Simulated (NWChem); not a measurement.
|  | SMILES | formula | geometry optimised at |
|---|---|---|---|
| A | OB(P)C | CH6BOP | PBE0/def2-SVP |
| B | C1COC=1C | C4H6O | PBE0/def2-SVP |
| C | [OH][Ca][F] | CaHOF | PBE-D3(BJ)/def2-SVP |
| D | N1CCOC=1 | C3H5NO | PBE0/def2-SVP |

Question: Rank by dipole moment, lowest first, as NWChem gives it at PBE0/pcseg-2. Flexible species stand in one conformer each, which need not be the lowest.

Answer: B (1.09 D), D (1.75 D), A (2.46 D), C (3.77 D)
